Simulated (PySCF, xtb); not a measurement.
B(F)(Cl)2(NH3) (BCl2FH3N), SMILES ClB(Cl)F.N (of its parts, which are bonded in the computed structure), neutral, multiplicity 1.

GFN2-xTB run with xtb 6.7.1 at its own geometry gives an orbital gap of 8.71 eV and a dipole moment of 6.70 D.

Geometry: TPSSh-D3(BJ)/def2-SVP.

Task: What does PySCF with PBE/def2-TZVP give? (The exact figures need the calculation; the answer reports its results.)

Result: gap 5.59 eV (levels -6.73 and -1.14 eV), dipole 6.14 D.
